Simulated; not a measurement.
Cm21+, configuration [Xe] 4f14 5d7. Method: scalar-relativistic Kohn-Sham, exchange-only LDA, spin-polarised, spherical densities, point nucleus; open shells are filled with parallel spins first (spin-orbit coupling, left out, can overturn this in heavy ions); computed with a radial shooting solver on a logarithmic mesh with Libxc functionals.

Normalised radial functions P(r) = r R(r), r in bohr:

r,4f down,5d up
0.0007777,0.0000,0.0000
0.00116,0.0000,0.0001
0.001731,0.0000,0.0002
0.002582,0.0000,0.0005
0.003852,0.0000,0.0013
0.005747,0.0001,0.0037
0.008573,0.0003,0.0102
0.01279,0.0012,0.0276
0.01908,0.0048,0.0705
0.02846,0.0186,0.1644
0.04212,0.0644,0.3284
0.06284,0.2019,0.5287
0.09375,0.5330,0.5523
0.1399,1.1150,0.0909
0.2086,1.7147,-0.6646
0.3113,1.7801,-0.6405
0.4643,1.1321,0.5775
0.6927,0.3783,1.3991
1.033,0.0514,0.8150
1.542,0.0018,0.1392
2.3,0.0000,0.0046

4f down: eigenvalue -926.69 eV, 0 radial nodes, <r> = 0.324 bohr, 90 % of the charge inside 0.498 bohr. 5d up: eigenvalue -541.87 eV, 2 radial nodes at r = 0.147, 0.394 bohr, <r> = 0.732 bohr, 90 % of the charge inside 1.04 bohr.

Timing: the run behind this needed 0.38 s of wall time on one thread (processor not recorded).
